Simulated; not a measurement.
Results of a calculation; reference values are marked as such.
All-electron atom: N V in [He] 2s1. Level of theory: non-relativistic Kohn-Sham, LB94 model potential, spin-polarised, spherical densities, point nucleus; open shells are filled with parallel spins first (a radial shooting solver on a logarithmic mesh with Libxc functionals).

Normalised radial functions P(r) = r R(r), r in bohr:

r	2p down
0.009666	0.0016
0.01181	0.0024
0.01431	0.0035
0.01747	0.0051
0.02117	0.0074
0.02586	0.0108
0.03158	0.0159
0.03827	0.0228
0.04674	0.0330
0.05709	0.0475
0.06917	0.0670
0.08449	0.0950
0.1032	0.1333
0.125	0.1824
0.1527	0.2490
0.1851	0.3302
0.226	0.4338
0.2761	0.5554
0.3345	0.6839
0.4086	0.8187
0.499	0.9367
0.6046	1.0130
0.7385	1.0314
0.902	0.9710
1.093	0.8384
1.335	0.6431
1.617	0.4374
1.976	0.2477
2.413	0.1138
2.924	0.0424
3.571	0.0112

2p down (empty): eigenvalue -94.483 eV, 0 radial nodes, <r> = 0.896 bohr, 90 % of the charge inside 1.45 bohr.

Timing: the run behind this took 0.49 s of wall time on one thread (processor not recorded).
